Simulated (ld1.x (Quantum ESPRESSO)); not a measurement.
Pseudopotential generation for titanium (Ti): TM, PBE, scalar-relativistic.

ld1.x (Quantum ESPRESSO) 7.5 was run on this input:

```
&input
   title='Ti', zed=22., rel=1, dft='PBE', iswitch=3,
   config='[Ar] 3d2 4s2 4p0 4f-2',
   nld=4, rlderiv=2.20, eminld=-7.0, emaxld=5.0, deld=0.02
 /
 &inputp
   pseudotype=2, tm=.true., lloc=1,
   nlcc=.false.,
   file_pseudopw='Ti.UPF', file_wfcaegen='ae.wfc', file_wfcncgen='nc.wfc', file_beta='beta', file_chi='chi'
 /
4
3S  1  0   2.00   0.00  0.90  0.90  0.0
3D  3  2   2.00   0.00  2.00  2.00  0.0
4F  4  3  -2.00   0.30  2.00  2.00  0.0
3P  2  1   6.00   0.00  1.55  1.55  0.0
 &test
   configts(1)='3s2 3p6 3d2 4s2 4p0'
 /
```

Command:

```bash
ld1.x < Ti.in > Ti.out
```

Resulting log (shortened: banner, matrices, multipoles, cross overlaps and the repeated all-electron block are left out):

```
Program LD1 v.7.5
     --------------------------- All-electron run ----------------------------

     Ti
     scalar relativistic calculation

     atomic number is 22.00
     dft =PBE   lsd =0 sic =0 latt =0  beta=0.20 tr2=1.0E-14
     Exchange-correlation= PBE
                           (   1   4   3   4   0   0   0)
     mesh =1177 r(mesh) = 100.37945 a.u. xmin = -7.00 dx = 0.01250
     1 Ry =  13.60569312 eV, c = 137.03599908

     n l     nl                  e(Ry)          e(Ha)          e(eV)
     1 0     1S 1( 2.00)      -357.8563      -178.9282     -4868.8833
     2 0     2S 1( 2.00)       -39.4641       -19.7321      -536.9370
     2 1     2P 1( 6.00)       -32.6525       -16.3262      -444.2596
     3 0     3S 1( 2.00)        -4.6035        -2.3017       -62.6334
     3 1     3P 1( 6.00)        -2.8562        -1.4281       -38.8608
     3 2     3D 1( 2.00)        -0.3130        -0.1565        -4.2588
     4 0     4S 1( 2.00)        -0.3283        -0.1641        -4.4667
     4 1     4P 1( 0.00)        -0.1078        -0.0539        -1.4663

     final scf error:  4.4E-15 reached in  24 iterations

     Etot =   -1707.131133 Ry,    -853.565567 Ha,  -23226.702321 eV

     Ekin =    1721.499962 Ry,     860.749981 Ha,   23422.200193 eV
     Encl =   -4058.485530 Ry,   -2029.242765 Ha,  -55218.508665 eV
     Eh   =     713.696309 Ry,     356.848154 Ha,    9710.332963 eV
     Exc  =     -83.841874 Ry,     -41.920937 Ha,   -1140.726812 eV

     normalization and overlap integrals

     s(1S/1S) =  1.000000  <r> =   0.0696  <r2> =    0.0065  r(max) =   0.0455
     s(2S/2S) =  1.000000  <r> =   0.3249  <r2> =    0.1249  r(max) =   0.2682
     s(2P/2P) =  1.000000  <r> =   0.2899  <r2> =    0.1037  r(max) =   0.2196
     s(3S/3S) =  1.000000  <r> =   1.0069  <r2> =    1.1699  r(max) =   0.8685
     s(3P/3P) =  1.000000  <r> =   1.0860  <r2> =    1.3907  r(max) =   0.9016
     s(3D/3D) =  1.000000  <r> =   1.6171  <r2> =    3.5729  r(max) =   0.9841
     s(4S/4S) =  1.000000  <r> =   3.5139  <r2> =   14.2499  r(max) =   2.9196
     s(4P/4P) =  1.000000  <r> =   4.8655  <r2> =   27.9402  r(max) =   3.7960

     ------------------------ End of All-electron run ------------------------

     --------------------- Generating NC pseudopotential ---------------------

      Generating local pot.: lloc=1, matching radius rcloc =   1.5500

      Wfc   3S  rcut= 0.890  Using Troullier-Martins method

      Wfc   3D  rcut= 1.982  Using Troullier-Martins method

      Wfc   4F  rcut= 1.982  Using Troullier-Martins method

     ------------------- End of pseudopotential generation -------------------

     Computing logarithmic derivative in   2.20390
     Computing logarithmic derivative in   2.20390
     Computing the partial wave expansion
     R is outside the sphere for l=    0 j= 0.00
       no projector for channel:   1
     R is outside the sphere for l=    2 j= 0.00
     R is outside the sphere for l=    3 j= 0.00

     ---------------------- Testing the pseudopotential ----------------------

     Ti
     scalar relativistic calculation

     atomic number is 22.00   valence charge is 12.00
     dft =PBE   lsd =0 sic =0 latt =0  beta=0.20 tr2=1.0E-14
     mesh =1177 r(mesh) = 100.37945 xmin = -7.00 dx = 0.01250

     n l     nl             e AE (Ry)        e PS (Ry)    De AE-PS (Ry)
     1 0     3S   1( 2.00)       -4.60347       -4.60357        0.00010
     2 1     3P   1( 6.00)       -2.85621       -2.85622        0.00001
     3 2     3D   1( 2.00)       -0.31302       -0.31302        0.00000
     2 0     4S   1( 2.00)       -0.32830       -0.33265        0.00435
     3 1     4P   1( 0.00)       -0.10777       -0.10882        0.00105

     eps = 7.8E-15  iter = 17

     Etot =   -1707.131133 Ry,    -853.565567 Ha,  -23226.702321 eV
     Etotps =  -115.670676 Ry,     -57.835338 Ha,   -1573.779716 eV

     Ekin =      46.847539 Ry,      23.423769 Ha,     637.393234 eV
     Encl =    -241.041291 Ry,    -120.520645 Ha,   -3279.533833 eV
     Ehrt =      92.220481 Ry,      46.110240 Ha,    1254.723561 eV
     Ecxc =     -14.047416 Ry,      -7.023708 Ha,    -191.124831 eV
     Epseu=       0.350012 Ry,       0.175006 Ha,       4.762153 eV

     ---------------------- End of pseudopotential test ----------------------
```

Generation and configuration tests took about 1.2 s on one core of a shared server CPU.
